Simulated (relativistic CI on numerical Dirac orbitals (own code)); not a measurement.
**Forbidden transitions in Pa⁸²⁺**

Method of calculation: Dirac-Coulomb-Breit CI, separate exchange-only KLI orbitals for each configuration, model QED (radiative potential, 1s self-energy scaled to tabulated hydrogen-like ionisation energies), unscaled Slater integrals (own radial code, finite nucleus).

Configurations in the expansion (outside the closed core 1s2): 2s²2p⁵, 2s2p⁶, 2s²2p⁴3s, 2s²2p⁴3p, 2p⁶3s, 2s²2p⁴3d, 2p⁶3p, 2p⁶3d, 2s2p⁵3s, 2s2p⁵3p, 2s2p⁵3d, 2s²2p⁴4s, 2s²2p⁴4p, 2s²2p⁴4d, 2s²2p⁴4f, 2s²2p³3s². Levels of other configurations are missing.

```csv
λ vac (nm),Lower,Upper,Type,A (s⁻¹),gf,Branching (%)
0.06602,2s²2p⁵ ²P°3/2 [1],2s2p⁵3d ⁴D°7/2 [86],E2,1.96e+13,1.02e-02,20.3
0.06602,2s²2p⁵ ²P°3/2 [1],2s2p⁵3d ²D°5/2 [85],E2,3.08e+13,1.21e-02,26.1
0.06646,2s²2p⁵ ²P°3/2 [1],2s2p⁵3d ²D°3/2 [83],E2,1.74e+13,4.61e-03,6.9
0.06648,2s²2p⁵ ²P°3/2 [1],2s2p⁵3d ²P°1/2 [82],E2,3.17e+13,4.20e-03,6.2
0.06649,2s²2p⁵ ²P°3/2 [1],2s2p⁵3d ²F°5/2 [81],E2,1.23e+13,4.88e-03,6.1
0.06687,2s²2p⁵ ²P°3/2 [1],2s2p⁵3d ⁴D°5/2 [79],E2,1.14e+13,4.57e-03,12.8
0.06690,2s²2p⁵ ²P°3/2 [1],2s2p⁵3d ²F°7/2 [77],E2,2.78e+13,1.49e-02,24.7
0.06808,2s²2p⁵ ²P°3/2 [1],2s²2p⁴3d ²D5/2 [60],M2,2.65e+11,1.10e-04,9.7
0.06821,2s²2p⁵ ²P°3/2 [1],2s²2p⁴3d ⁴D7/2 [56],M2,2.47e+11,1.38e-04,12.3
0.06940,2s²2p⁵ ²P°3/2 [1],2s²2p⁴3p ²P°1/2 [48],E2,2.46e+12,3.55e-04,12.5
0.06969,2s²2p⁵ ²P°3/2 [1],2s²2p⁴3p ²D°5/2 [47],E2,3.26e+12,1.42e-03,15.9
0.06976,2s²2p⁵ ²P°3/2 [1],2s²2p⁴3p ²F°7/2 [45],E2,4.64e+12,2.71e-03,26.2
0.06979,2s²2p⁵ ²P°3/2 [1],2s²2p⁴3p ²D°3/2 [44],E2,4.52e+12,1.32e-03,24.3
0.06980,2s²2p⁵ ²P°3/2 [1],2s²2p⁴3p ²P°1/2 [43],E2,2.12e+12,3.09e-04,12.2
0.06982,2s²2p⁵ ²P°3/2 [1],2s²2p⁴3p ⁴D°5/2 [42],E2,1.27e+12,5.59e-04,8.3
0.08551,2s²2p⁵ ²P°1/2 [2],2s²2p⁴3d ²D5/2 [60],M2,2.72e+11,1.79e-04,9.9
0.08559,2s²2p⁵ ²P°1/2 [2],2s²2p⁴3d ²F5/2 [58],M2,4.86e+11,3.20e-04,30.4
0.08583,2s²2p⁵ ²P°3/2 [1],2s²2p⁴3d ²F7/2 [21],M2,6.48e+11,5.73e-04,59.4
0.08776,2s²2p⁵ ²P°3/2 [1],2s²2p⁴3p ²P°3/2 [14],E2,4.30e+11,1.99e-04,3.0
0.08798,2s²2p⁵ ²P°3/2 [1],2s²2p⁴3p ²P°3/2 [13],E2,5.90e+12,2.74e-03,28.4
0.08806,2s²2p⁵ ²P°1/2 [2],2s²2p⁴3p ²D°5/2 [47],E2,3.46e+12,2.41e-03,16.9
0.08810,2s²2p⁵ ²P°1/2 [2],2s²2p⁴3p ²P°3/2 [46],E2,2.68e+12,1.25e-03,15.2
0.08822,2s²2p⁵ ²P°1/2 [2],2s²2p⁴3p ²D°3/2 [44],E2,8.99e+11,4.20e-04,4.8
0.08839,2s²2p⁵ ²P°3/2 [1],2s²2p⁴3p ²P°1/2 [12],E2,1.72e+12,4.02e-04,11.9
0.08840,2s²2p⁵ ²P°3/2 [1],2s²2p⁴3p ²D°5/2 [11],E2,1.85e+12,1.30e-03,12.6
0.08840,2s²2p⁵ ²P°3/2 [1],2s²2p⁴3p ⁴D°7/2 [10],E2,1.77e+12,1.66e-03,12.0
0.09489,2s²2p⁵ ²P°1/2 [2],2s²2p⁴3p ²P°3/2 [33],M1,1.48e+11,8.01e-05,3.0
0.09489,2s²2p⁵ ²P°1/2 [2],2s²2p⁴3p ²P°3/2 [33],E2,1.83e+12,9.86e-04,37.0
0.09498,2s²2p⁵ ²P°3/2 [1],2s²2p⁴3p ²P°1/2 [9],M1,2.42e+11,6.54e-05,5.0
0.09498,2s²2p⁵ ²P°3/2 [1],2s²2p⁴3p ²P°1/2 [9],E2,4.48e+12,1.21e-03,93.0
0.09537,2s²2p⁵ ²P°1/2 [2],2s²2p⁴3p ²F°5/2 [32],E2,3.49e+12,2.85e-03,91.3
0.09546,2s²2p⁵ ²P°1/2 [2],2s²2p⁴3p ⁴D°3/2 [31],M1,1.67e+11,9.13e-05,6.5
0.09546,2s²2p⁵ ²P°1/2 [2],2s²2p⁴3p ⁴D°3/2 [31],E2,1.67e+12,9.12e-04,64.8
0.09550,2s²2p⁵ ²P°1/2 [2],2s²2p⁴3p ⁴P°1/2 [30],M1,3.17e+11,8.68e-05,32.6
0.09559,2s²2p⁵ ²P°3/2 [1],2s²2p⁴3p ²D°5/2 [8],E2,6.03e+12,4.96e-03,98.1
0.09559,2s²2p⁵ ²P°3/2 [1],2s²2p⁴3p ⁴P°3/2 [7],M1,4.69e+11,2.57e-04,20.6
0.09559,2s²2p⁵ ²P°3/2 [1],2s²2p⁴3p ⁴P°3/2 [7],E2,1.74e+12,9.56e-04,76.6
0.32566,2s²2p⁴3p ⁴P°3/2 [7],2s²2p⁴3p ²P°3/2 [33],M1,2.35e+11,1.49e-03,4.7
0.33057,2s²2p⁴3d ⁴F9/2 [20],2s²2p⁴3d ²G9/2 [59],M1,1.81e+11,2.96e-03,26.5
0.33064,2s²2p⁴3d ²F7/2 [21],2s²2p⁴3d ²F5/2 [58],M1,2.63e+11,2.59e-03,16.4
0.33100,2s²2p⁴3d ²F7/2 [15],2s²2p⁴3d ²G7/2 [52],M1,1.90e+11,2.50e-03,2.0
0.33147,2s²2p⁴3p ²D°5/2 [8],2s²2p⁴3p ²F°5/2 [32],M1,2.05e+11,2.03e-03,5.4
0.33225,2s²2p⁴3d ⁴F9/2 [20],2s²2p⁴3d ⁴D7/2 [56],M1,2.00e+11,2.65e-03,10.0
0.33253,2s²2p⁴3p ²D°5/2 [8],2s²2p⁴3p ⁴D°3/2 [31],M1,3.24e+11,2.15e-03,12.6
0.33415,2s²2p⁵ ²P°3/2 [1],2s²2p⁵ ²P°1/2 [2],M1,4.35e+11,1.46e-03,97.8
```

Terms are leading LS components. Brackets give the number of a level in order of energy, since labels repeat. The list gives strong lines, with weight on those to low levels, among the lowest 193 of 205 levels, so that lines to higher ones, which can be the strongest, are missing. Levels whose partners in the same complex of configurations lie outside the list can be far off, and so can their lines. Rates are taken at the computed energies, electric ones in the length gauge.

At this charge energies of transitions that change n are usually good to better than 1 %, and those within a shell (Δn = 0) to a few per cent.

LS names give the leading component of a level, which can be under half, so a name can repeat, a term be missing and a line seem to break the LS rules.

The calculation behind this took 0.71 s of wall time on one thread (processor not recorded).
